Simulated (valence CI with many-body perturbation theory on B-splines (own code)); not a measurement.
Level structure of Th76+

Calculated by valence CI with perturbative core correlation (CI+MBPT): four valence electrons over a frozen Dirac-Fock core [Ne], radial functions for each j: 11 s, 11 p, 9 d, 7 f, 5 g, 2 h, 1 i, with the one-electron correlation potential Σ1 (screened to all orders), the two-electron term Σ2, the three-electron term Σ3, Breit, model QED; selected single and double excitations, second order for the rest (own B-spline code, finite nucleus).

The last digits are not significant, and no measured levels were compared; by estimate large intervals hold to a few tenths of a per cent, small ones and those within an open d or f shell to about a per cent.

Levels 1 to 45 of 77, with energies above the lowest level, (3s^2 3p1/2^2) J=0. "Leading %" is the weight of the configuration and term that name the level; weights of strongly mixed levels are sums over their largest components and can fall short. In the jj column 3d3/2^4 stands for four electrons in 3d with j = 3/2.

```tsv
No.	Configuration	Term	J	E (Ry)	Leading %	Second component	Leading jj
1	3s2 3p2	3P	0	0.00	68	32 % 3s2 3p2 1S	3s^2 3p1/2^2 (100 %)
2	3s2 3p2	3P	1	67.66	100		3s^2 3p1/2 3p3/2 (100 %)
3	3s2 3p2	1D	2	68.49	66	34 % 3s2 3p2 3P	3s^2 3p1/2 3p3/2 (100 %)
4	3s 3p3	3P°	2	84.97	48	24 % 3s 3p3 5S°	3s 3p1/2^2 3p3/2 (98 %)
5	3s 3p3	1P°	1	87.27	24	24 % 3s 3p3 3D°	3s 3p1/2^2 3p3/2 (75 %)
6	3s2 3p 3d	3F°	2	88.39	74	19 % 3s2 3p 3d 1D°	3s^2 3p1/2 3d3/2 (99 %)
7	3s2 3p 3d	3D°	1	93.00	39	24 % 3s2 3p 3d 1P°	3s^2 3p1/2 3d3/2 (76 %)
8	3s2 3p 3d	3P°	2	105.06	47	35 % 3s2 3p 3d 3D°	3s^2 3p1/2 3d5/2 (99 %)
9	3s2 3p 3d	3F°	3	105.26	48	30 % 3s2 3p 3d 1F°	3s^2 3p1/2 3d5/2 (100 %)
10	3s 3p2 3d	3D	1	106.14	47	35 % 3s 3p2 3d 5F	3s 3p1/2^2 3d3/2 (100 %)
11	3s 3p2 3d	3D	2	106.87	30	15 % 3s 3p2 3d 5F	3s 3p1/2^2 3d3/2 (99 %)
12	3s 3p2 3d	3D	3	122.37	38	17 % 3s 3p2 3d 5D	3s 3p1/2^2 3d5/2 (100 %)
13	3s 3p2 3d	3D	2	123.71	26	24 % 3s 3p2 3d 3F	3s 3p1/2^2 3d5/2 (99 %)
14	3s2 3p2	3P	2	136.88	65	34 % 3s2 3p2 1D	3s^2 3p3/2^2 (99 %)
15	3s2 3p2	1S	0	138.79	67	32 % 3s2 3p2 3P	3s^2 3p3/2^2 (99 %)
16	3s 3p3	3D°	2	151.55	49	45 % 3s 3p3 5S°	3s 3p1/2 3p3/2^2 (95 %)
17	3s 3p3	3D°	3	153.40	95		3s 3p1/2 3p3/2^2 (95 %)
18	3s 3p3	3P°	0	154.27	81	18 % 3s2 3p 3d 3P°	3s 3p1/2 3p3/2^2 (81 %)
19	3s 3p3	1D°	2	155.54	50	17 % 3s2 3p 3d 3D°	3s 3p1/2 3p3/2^2 (64 %)
20	3s 3p3	3P°	1	155.75	27	19 % 3s 3p3 3S°	3s 3p1/2 3p3/2^2 (75 %)
21	3s 3p3	3P°	1	156.99	32	28 % 3s 3p3 3S°	3s 3p1/2 3p3/2^2 (98 %)
22	3s2 3p 3d	3F°	3	159.60	48	38 % 3s2 3p 3d 1F°	3s^2 3p3/2 3d3/2 (95 %)
23	3s2 3p 3d	3P°	1	160.44	40	30 % 3s2 3p 3d 3D°	3s^2 3p3/2 3d3/2 (75 %)
24	3s2 3p 3d	3P°	0	160.49	81	18 % 3s 3p3 3P°	3s^2 3p3/2 3d3/2 (81 %)
25	3s2 3p 3d	3D°	2	160.53	34	26 % 3s 3p3 1D°	3s^2 3p3/2 3d3/2 (60 %)
26	3s 3p2 3d	5F	2	171.13	33	14 % 3s 3p2 3d 3P	3s 3p1/2 3p3/2 3d3/2 (83 %)
27	3s 3p2 3d	5D	0	171.62	77	14 % 3s 3p2 3d 3P	3s 3p1/2 3p3/2 3d3/2 (96 %)
28	3s 3p2 3d	5D	1	171.84	49	24 % 3s 3p2 3d 5F	3s 3p1/2 3p3/2 3d3/2 (100 %)
29	3s2 3p 3d	3F°	4	172.11	99		3s^2 3p3/2 3d5/2 (99 %)
30	3s 3p2 3d	5F	3	172.39	41	36 % 3s 3p2 3d 3F	3s 3p1/2 3p3/2 3d3/2 (99 %)
31	3s2 3p 3d	1D°	2	173.12	43	43 % 3s2 3p 3d 3P°	3s^2 3p3/2 3d5/2 (98 %)
32	3p4	3P	2	173.56	35	18 % 3p4 1D	3p1/2^2 3p3/2^2 (53 %)
33	3s 3p2 3d	3G	4	174.05	33	21 % 3s 3p2 3d 1G	3s 3p1/2 3p3/2 3d3/2 (98 %)
34	3s2 3p 3d	3D°	3	174.99	66	31 % 3s2 3p 3d 1F°	3s^2 3p3/2 3d5/2 (97 %)
35	3p4	1S	0	175.00	42	22 % 3p4 3P	3p1/2^2 3p3/2^2 (65 %)
36	3s 3p2 3d	3F	2	175.27	52	10 % 3s2 3d2 3F	3s 3p1/2 3p3/2 3d3/2 (85 %)
37	3s2 3p 3d	1P°	1	176.05	61	26 % 3s2 3p 3d 3P°	3s^2 3p3/2 3d5/2 (98 %)
38	3s 3p2 3d	3D	3	176.07	31	19 % 3s 3p2 3d 1F	3s 3p1/2 3p3/2 3d3/2 (98 %)
39	3s 3p2 3d	3P	1	176.52	29	24 % 3s 3p2 3d 5P	3s 3p1/2 3p3/2 3d3/2 (99 %)
40	3s 3p2 3d	3G	3	176.82	38	20 % 3s 3p2 3d 3F	3s 3p1/2 3p3/2 3d3/2 (99 %)
41	3s 3p2 3d	3D	1	176.94	47	14 % 3s 3p2 3d 1P	3s 3p1/2 3p3/2 3d3/2 (99 %)
42	3s 3p2 3d	3D	2	177.01	21	16 % 3s 3p2 3d 5P	3s 3p1/2 3p3/2 3d3/2 (82 %)
43	3s 3p2 3d	3F	2	179.36	22	17 % 3s2 3d2 3F	3s 3p1/2 3p3/2 3d3/2 (62 %)
44	3s 3p2 3d	3D	1	179.60	39	25 % 3s 3p2 3d 1P	3s 3p1/2 3p3/2 3d3/2 (98 %)
45	3s 3p2 3d	3P	0	179.93	38	21 % 3s2 3d2 3P	3s 3p1/2 3p3/2 3d3/2 (42 %)
```

The ionisation energy to 3s2 3p 2P°_1/2 of the next ion comes out as 10789 eV (NIST: 10790 ± 110 eV (theoretical)). All 77 levels together are meant to be complete up to 201.00 Ry.

Timing: the calculation behind this took 3.4 min of wall time on one thread of Arm Neoverse V1. The host was shared with other jobs.
